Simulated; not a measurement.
Reactions of `[OH][SnH2][SiH2]Cl`.

Isolated molecules relaxed with PBE0-D4/def2-TZVP; ΔE leaves out vibrations. CBS: MP2 limit from def2 TZ/QZ plus the TZ coupled-cluster correction, frozen cores. This one scheme is used for every species. Functionals use def2-TZVPP. def2 core potentials past Kr. For Br, Ge, Sn outer-core shells are correlated without core-valence functions, which leaves a few kJ/mol of doubt a bond. Scalar relativity is left out up to krypton. One conformer a species, not always the lowest.

```json
{"reaction": "`[OH][SnH2][SiH2]Cl` + H₂O → `O[SiH2][SnH2][OH]` + HCl", "CCSD(T)/CBS(def2) (eV)": "?"}
{"reaction": "`[OH][SnH2][SiH2]Cl` + HBr → `[OH][SnH2][Br]` + `[SiH3]Cl`", "CCSD(T)/CBS(def2) (eV)": "?"}
{"reaction": "`[OH][SnH2][SiH2]Cl` + H₂O → `[OH][SnH2][OH]` + `[SiH3]Cl`", "CCSD(T)/CBS(def2) (eV)": "-0.11"}
{"reaction": "`[OH][SnH2][SiH2]Cl` → `[OH][SnH3]` + `[SiH]Cl`", "CCSD(T)/CBS(def2) (eV)": "2.26"}
{"reaction": "`[OH][SnH2][SiH2]Cl` + `CO[SiH2]S` → `CO[SiH2]S[SiH2]Cl` + `[OH][SnH3]`", "CCSD(T)/CBS(def2) (eV)": "-0.52"}
{"reaction": "`[OH][SnH2][SiH2]Cl` + `C=C=N` → `C=C=N[SiH2]Cl` + `[OH][SnH3]`", "CCSD(T)/CBS(def2) (eV)": "-0.51"}
{"reaction": "`[OH][SnH2][SiH2]Cl` → `[OH][SnH2][Cl]` + `[SiH2]`", "CCSD(T)/CBS(def2) (eV)": "2.56"}
{"reaction": "`[OH][SnH2][SiH2]Cl` → `O[SiH2][SnH2][Cl]`", "CCSD(T)/CBS(def2) (eV)": "?"}
{"reaction": "`[OH][SnH2][SiH2]Cl` + `[NH2][GeH2][Cl]` → `Cl[SiH2][NH][GeH2][Cl]` + `[OH][SnH3]`", "CCSD(T)/CBS(def2) (eV)": "-0.50"}
{"reaction": "`[OH][SnH2][SiH2]Cl` + `F[SiH2]N[SiH3]` → `[OH][SnH2][NH][SiH3]` + `F[SiH2][SiH2]Cl`", "CCSD(T)/CBS(def2) (eV)": "0.94"}
```

Q: Fill in the missing values. (Best estimate.)

A: Computed: `[OH][SnH2][SiH2]Cl` + H₂O → `O[SiH2][SnH2][OH]` + HCl: +0.16 eV; `[OH][SnH2][SiH2]Cl` + HBr → `[OH][SnH2][Br]` + `[SiH3]Cl`: -0.99 eV; `[OH][SnH2][SiH2]Cl` → `O[SiH2][SnH2][Cl]`: -0.80 eV.

Largest T1 diagnostic: 0.015, for `C=C=N`.

Wall times of runs on species here (2 to 13 atoms): PBE0-D4/def2-TZVPP single point (22 runs), 0.2 to 6.5 s each on 2 to 4 threads, plus one NVIDIA H100 GPU for 2 of the runs; PBE0-D4/def2-TZVP vibrational analysis (15 runs), 0.8 s to 1.7 min each on 2 to 4 threads, plus one NVIDIA H100 GPU for 2 of the runs. They ran on various AMD EPYC, Arm Neoverse and Intel Xeon processors (where recorded). Some hosts and some GPUs were shared, and the program was a development build.
